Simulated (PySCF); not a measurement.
Compound: [PdMe(CO)3]-, C4H3O3Pd (charge -1 and singlet state).
Bonds: Pd1–C2, Pd1–C6, Pd1–C8, Pd1–C10, C6–O7, C8–O9, C10–O11. Hydrogens: H3, H4, H5 on C2.

Method used: PBE0-D3(BJ)/def2-SVP geometry optimisation, gas phase, def2 core potentials past Kr in PySCF 2.14.0.

Problem. What internal coordinates does the optimisation give?

Solution. 
```json
{"bond": "Pd1–C2", "length (pm)": "221.2"}
{"bond": "Pd1–C6, Pd1–C8, Pd1–C10", "length (pm)": "194.0"}
{"bond": "C2–H3, C2–H4, C2–H5", "length (pm)": "110.3"}
{"bond": "C6–O7, C8–O9, C10–O11", "length (pm)": "115.6"}
```

Bonds in one row agree within 1 pm and their mean is given. A selection of angles:
```json
{"angle": "C2–Pd1–C6", "degrees": "97.2"}
{"angle": "C2–Pd1–C10", "degrees": "95.4"}
{"angle": "C6–Pd1–C8", "degrees": "120.3"}
{"angle": "C8–Pd1–C10", "degrees": "117.2"}
{"angle": "Pd1–C6–O7", "degrees": "166.0"}
{"angle": "Pd1–C10–O11", "degrees": "164.0"}
```

Dihedral angles: C2–Pd1–C10–O11 2° (synperiplanar). The mirror-image conformer, all signs reversed, is as good.

The C–Pd distances run from 1.939 Å (Pd1–C6) to 2.212 Å (Pd1–C2), a spread of 0.273 Å. Pd1 (palladium bonded to 4 C) has angles from 95.4° to 120.3°. All 3 C–O bonds measure 1.155 to 1.156 Å.

Point group: near C3, missed by 0.11 Å at most; the miss may be what the optimiser left on a soft mode. No PBE0-D3(BJ)/def2-SVP frequencies stand behind this structure, so it isn't proved a minimum.

On an Intel Xeon Platinum 8488C with one thread, shared host, this took 2.3 min of wall time and 0.55 GiB of memory at its peak. That covers the optimisation of the geometry.
